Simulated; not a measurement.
**Redistribution: CBr2F2 + C2H4BrF → CBrF3 + C2H4Br2**

Gas-phase species: CBr2F2 (dibromodifluoromethane) `FC(F)(Br)Br`, singlet; C2H4BrF `CC(F)Br`, singlet; CBrF3 `FC(F)(F)Br`, singlet; C2H4Br2 (1,1-dibromoethane) `CC(Br)Br`, singlet. The partners trade Br for F; both sit on C, so the bond types are kept.

Shapes, held fixed at every level: PBE0-D4/def2-TZVP. Programs: an electronic-structure code. The zero-point and thermal change to 298 K, harmonic and unscaled (PBE0-D4/def2-TZVP), is +0.8 kJ/mol.

Task: Estimate ΔH(298 K) of this reaction.

Result: The highest level, CCSD(T)/def2-TZVPP, gives ΔH(298 K) = -50.5 kJ/mol; the levels span -64.6 to -40.4. The column of differences is taken from that level and isn't an error. No measured value is set beside it here. Relativity is left out for Br. Outer-core shells of Br are correlated, in sets that cover them unevenly.

| level | kind | ΔH(298 K) (kJ/mol) | less CCSD(T)/def2-TZVPP |
| --- | --- | --- | --- |
| HF/def2-SVP | Hartree–Fock | -64.4 | -13.9 |
| SPW92/def2-TZVPP | LDA | -40.4 | +10.1 |
| PBE0-D4/def2-TZVPP | global hybrid | -44.9 | +5.6 |
| B2PLYP/def2-TZVPP | double hybrid | -43.6 | +6.9 |
| MP2/def2-SVP | perturbation theory | -64.6 | -14.1 |
| CCSD(T)/def2-SVP | coupled cluster or CI | -60.2 | -9.7 |
| CCSD/def2-TZVPP | coupled cluster or CI | -51.8 | -1.3 |
| CCSD(T)/def2-TZVPP | coupled cluster or CI | -50.5 | 0.0 |

Timing: 24 timed runs behind this (inputs of 5 to 8 atoms) took 1 s to 2.4 min of wall time each (median 4.5 s), on 2 to 4 threads of Arm Neoverse V2 or Intel Xeon at 2.6 GHz (where recorded). Of these: PBE0-D4/def2-TZVPP single point (4 runs), 1.4 to 3.4 s each; CCSD(T)/def2-TZVPP single point (4 runs), 18 s to 2.4 min each. This isn't a like-for-like benchmark. Some hosts were shared, so the times are rough. The program was a development build.
